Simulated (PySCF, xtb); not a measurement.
C₄H₆F₂, SMILES [C@@H]1(CC[C@@H]1F)F.

xtb with GFN2-xTB at its own geometry gives an orbital gap of 11.58 eV and a dipole moment of 2.69 D.

Geometry: PBE0-D3(BJ)/def2-SVP. The structure was generated by enumeration; whether it is a known compound was not checked.

Task: What does PBE0/def2-TZVP (PySCF) give? (Estimate from the structure and the level; the computed values follow.)

Result: gap 9.93 eV (levels -8.79 and 1.14 eV), dipole 2.24 D.
